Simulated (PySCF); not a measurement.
BO, charge +1, singlet, geometry from GFN2-xTB (a state made from the parent by changing its charge); PBE0/cc-pVDZ run with PySCF.

Starting point, a job that works:

The PySCF input:
```python
from pyscf import gto, scf, dft

mol = gto.Mole()
mol.atom = '''
    B    -0.00000000   -0.00000000   -0.70456548
    O     0.00000000    0.00000000    0.44035342
'''
mol.basis = 'cc-pvdz'
mol.charge = 1
mol.verbose = 4
mol.build()

mf = dft.RKS(mol)
mf.xc = 'pbe0'
mf.kernel()
```

It converges to -99.42370 Eh.

Edit:
```diff
 mf = dft.RKS(mol)
-mf.xc = 'pbe0'
+mf.xc = '25*HF + 0.75*PBE, PBE'
 mf.kernel()
```

Question: Predict the outcome of the edited job.

Answer: Exact exchange was typed in per cent. The run ends without an error, but with the wrong result: -464.04578 Eh against -99.42370 Eh for the correct input (-364.62 Eh). Signs: functional in use 25*HF + 0.75*PBE, PBE in place of pbe0.

Edit:
```diff
 mf = dft.RKS(mol)
-mf.xc = 'pbe0'
+mf.xc = '0.25*HF + 0.75*PBE + PBE'
 mf.kernel()
```

Question: What happens when this is run?

Answer: The text has no comma between exchange and correlation. The run ends without an error, but with the wrong result: -111.79631 Eh against -99.42370 Eh for the correct input (-12.37 Eh). Signs: functional in use 0.25*HF + 0.75*PBE + PBE in place of pbe0.
